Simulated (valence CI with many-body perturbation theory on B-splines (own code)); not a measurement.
## E1 transitions of Ac⁸⁴⁺

Calculated by relativistic CI+MBPT: three valence electrons over a frozen Dirac-Fock core [He], a basis of 11 s, 11 p, 10 d, 8 f, 5 g, 2 h functions for each j, with the one-electron correlation potential Σ1, the two-electron term Σ2, the three-electron term Σ3, Breit, model QED; selected CI, second order for the rest, scaled by the run's own slope (own B-spline code, finite nucleus).

The last digits are not significant, and no measured levels were compared; by estimate large intervals hold to a few tenths of a per cent, small ones and those within an open d or f shell to about a per cent.

Lines 1 to 50 of 587 in falling wavelength, among levels below 1900.9 Ry, chosen from the strongest by gf and those to the six lowest levels. Wavelengths and rates use the calculated energies. Electric multipoles are in the length gauge with retardation, E1 and E2 with the static RPA response of the core. Weak lines are less certain than strong ones. Lines between different terms over intervals too small for the method are left out, as are lines whose strength nearly cancels. The highest levels of a list are the least certain.

Levels are named by their leading jj configuration (3d3/2^4 stands for four electrons in 3d with j = 3/2), which in mixed levels can hold well under half, so a name can repeat and another be missing. Letters in brackets count levels of one name in rising energy.

| λ vac (nm) | Upper | Lower | A (s⁻¹) | log gf | Branch % |
| --- | --- | --- | --- | --- | --- |
| 45.14 | (2s 2p1/2 5g7/2) J=9/2 | (2s 2p1/2 5f5/2) J=7/2 | 6.52e+08 | -0.70 | 0.0 |
| 40.61 | (2p1/2^2 5f7/2) J=7/2 | (2p1/2^2 5d5/2) J=5/2 | 1.59e+09 | -0.50 | 0.0 |
| 39.29 | (2s 2p1/2 5f7/2) J=5/2 | (2s 2p1/2 5d5/2) J=3/2 | 1.56e+09 | -0.66 | 0.0 |
| 39.13 | (2s 2p1/2 5f7/2) J=7/2 [b] | (2s 2p1/2 5d5/2) J=5/2 [b] | 1.63e+09 | -0.52 | 0.0 |
| 38.82 | (2s 2p1/2 5f7/2) J=7/2 [a] | (2s 2p1/2 5d5/2) J=5/2 [a] | 1.80e+09 | -0.49 | 0.0 |
| 38.39 | (2s 2p1/2 5f7/2) J=9/2 | (2s 2p1/2 5d5/2) J=7/2 | 1.88e+09 | -0.38 | 0.0 |
| 36.98 | (2s^2 5f7/2) J=7/2 | (2s^2 5d5/2) J=5/2 | 2.10e+09 | -0.46 | 0.0 |
| 20.09 | (2s 2p1/2 5f5/2) J=3/2 | (2s 2p1/2 5d3/2) J=1/2 | 9.12e+09 | -0.66 | 0.0 |
| 19.91 | (2s 2p1/2 5f5/2) J=5/2 [b] | (2s 2p1/2 5d3/2) J=3/2 [b] | 1.04e+10 | -0.43 | 0.0 |
| 19.71 | (2p1/2^2 5f5/2) J=5/2 | (2p1/2^2 5d3/2) J=3/2 | 1.29e+10 | -0.34 | 0.0 |
| 19.50 | (2s 2p1/2 5f5/2) J=5/2 [a] | (2s 2p1/2 5d3/2) J=3/2 [a] | 1.32e+10 | -0.34 | 0.0 |
| 19.44 | (2s^2 5f5/2) J=5/2 | (2s^2 5d3/2) J=3/2 | 1.34e+10 | -0.34 | 0.0 |
| 19.37 | (2s 2p1/2 4f7/2) J=9/2 | (2s 2p1/2 4d5/2) J=7/2 | 4.09e+09 | -0.64 | 0.0 |
| 19.26 | (2s 2p1/2 5f5/2) J=7/2 | (2s 2p1/2 5d3/2) J=5/2 | 1.37e+10 | -0.22 | 0.0 |
| 18.83 | (2s^2 4f7/2) J=7/2 | (2s^2 4d5/2) J=5/2 | 4.45e+09 | -0.72 | 0.0 |
| 17.97 | (2s 2p1/2 5d5/2) J=7/2 | (2s 2p1/2 5p3/2) J=5/2 | 2.20e+10 | -0.07 | 0.0 |
| 17.97 | (2p1/2^2 5d5/2) J=5/2 | (2p1/2^2 5p3/2) J=3/2 | 2.21e+10 | -0.19 | 0.0 |
| 17.81 | (2s 2p1/2 5d5/2) J=5/2 [a] | (2s 2p1/2 5p3/2) J=3/2 [a] | 2.25e+10 | -0.19 | 0.0 |
| 17.76 | (2s 2p1/2 5d5/2) J=5/2 [b] | (2s 2p1/2 5p3/2) J=3/2 [b] | 1.94e+10 | -0.26 | 0.0 |
| 17.58 | (2s^2 5d5/2) J=5/2 | (2s^2 5p3/2) J=3/2 | 2.32e+10 | -0.19 | 0.0 |
| 17.53 | (2s 2p1/2 5d5/2) J=3/2 | (2s 2p1/2 5p3/2) J=1/2 | 1.79e+10 | -0.48 | 0.0 |
| 10.33 | (2s 2p1/2 4f5/2) J=5/2 [b] | (2s 2p1/2 4d3/2) J=3/2 [b] | 2.05e+10 | -0.71 | 0.0 |
| 10.23 | (2p1/2^2 4f5/2) J=5/2 | (2p1/2^2 4d3/2) J=3/2 | 2.59e+10 | -0.61 | 0.0 |
| 10.02 | (2s 2p1/2 4f5/2) J=5/2 [a] | (2s 2p1/2 4d3/2) J=3/2 [a] | 2.70e+10 | -0.61 | 0.0 |
| 9.991 | (2s^2 4f5/2) J=5/2 | (2s^2 4d3/2) J=3/2 | 2.75e+10 | -0.61 | 0.0 |
| 9.883 | (2s 2p1/2 4f5/2) J=7/2 | (2s 2p1/2 4d3/2) J=5/2 | 2.86e+10 | -0.48 | 0.0 |
| 9.217 | (2s 2p1/2 4d5/2) J=7/2 | (2s 2p1/2 4p3/2) J=5/2 | 5.95e+10 | -0.22 | 0.0 |
| 9.163 | (2p1/2^2 4d5/2) J=5/2 | (2p1/2^2 4p3/2) J=3/2 | 6.14e+10 | -0.33 | 0.0 |
| 9.128 | (2s 2p1/2 4d5/2) J=3/2 | (2s 2p1/2 4p3/2) J=1/2 | 4.37e+10 | -0.66 | 0.0 |
| 9.086 | (2s 2p1/2 4d5/2) J=5/2 [a] | (2s 2p1/2 4p3/2) J=3/2 [a] | 6.17e+10 | -0.34 | 0.0 |
| 9.051 | (2s^2 4d5/2) J=5/2 | (2s^2 4p3/2) J=3/2 | 6.13e+10 | -0.34 | 0.0 |
| 9.008 | (2s 2p1/2 4d5/2) J=5/2 [b] | (2s 2p1/2 4p3/2) J=3/2 [b] | 5.40e+10 | -0.40 | 0.0 |
| 5.506 | (2s 2p1/2 5d3/2) J=3/2 [b] | (2s 2p1/2 5p1/2) J=1/2 [b] | 3.39e+11 | -0.21 | 0.0 |
| 5.484 | (2s 2p1/2 5d3/2) J=1/2 | (2s 2p1/2 5p1/2) J=1/2 [b] | 5.42e+11 | -0.31 | 0.0 |
| 5.430 | (2p1/2^2 5d3/2) J=3/2 | (2p1/2^2 5p1/2) J=1/2 | 6.43e+11 | 0.06 | 0.2 |
| 5.416 | (2s^2 5d3/2) J=3/2 | (2s^2 5p1/2) J=1/2 | 6.35e+11 | 0.05 | 0.1 |
| 5.415 | (2s 2p1/2 5d3/2) J=3/2 [a] | (2s 2p1/2 5p1/2) J=1/2 [a] | 6.41e+11 | 0.05 | 0.1 |
| 5.407 | (2s 2p1/2 5d3/2) J=5/2 | (2s 2p1/2 5p1/2) J=3/2 | 6.46e+11 | 0.23 | 0.2 |
| 5.343 | (2s 2p1/2 5d3/2) J=3/2 [b] | (2s 2p1/2 5p1/2) J=3/2 | 2.95e+11 | -0.30 | 0.0 |
| 5.272 | (2s 2p1/2 5p3/2) J=1/2 | (2s 2p1/2 5s) J=1/2 [b] | 6.60e+11 | -0.26 | 0.2 |
| 5.264 | (2s 2p1/2 5p3/2) J=3/2 [b] | (2s 2p1/2 5s) J=1/2 [b] | 4.24e+11 | -0.15 | 0.1 |
| 5.219 | (2p1/2^2 5p3/2) J=3/2 | (2p1/2^2 5s) J=1/2 | 7.87e+11 | 0.11 | 0.2 |
| 5.197 | (2s^2 5p3/2) J=3/2 | (2s^2 5s) J=1/2 | 7.66e+11 | 0.09 | 0.7 |
| 5.195 | (2s 2p1/2 5p3/2) J=3/2 [a] | (2s 2p1/2 5s) J=1/2 [a] | 7.86e+11 | 0.10 | 0.4 |
| 5.182 | (2s 2p1/2 5p3/2) J=5/2 | (2s 2p1/2 5s) J=3/2 | 8.02e+11 | 0.29 | 0.7 |
| 5.172 | (2s 2p1/2 5p3/2) J=3/2 [b] | (2s 2p1/2 5s) J=3/2 | 3.40e+11 | -0.26 | 0.1 |
| 3.950 | (2s 2p1/2 2p3/2) J=5/2 | (2s^2 2p3/2) J=3/2 | 1.34e+10 | -1.73 | 80.5 |
| 3.898 | (2p1/2^2 3d5/2) J=5/2 | (2p1/2^2 3p3/2) J=3/2 | 2.00e+11 | -0.56 | 0.0 |
| 3.883 | (2s 2p3/2 3d5/2) J=7/2 [a] | (2s 2p3/2 3p3/2) J=5/2 [a] | 1.27e+11 | -0.64 | 0.0 |
| 3.871 | (2p1/2 2p3/2 3d5/2) J=7/2 [b] | (2p1/2 2p3/2 3p3/2) J=5/2 [b] | 1.25e+11 | -0.65 | 0.0 |

Run time: the calculation behind this took 33 s (wall time) on one thread of AMD EPYC 9R45 (Zen 5). The host was shared, so the time is rough.
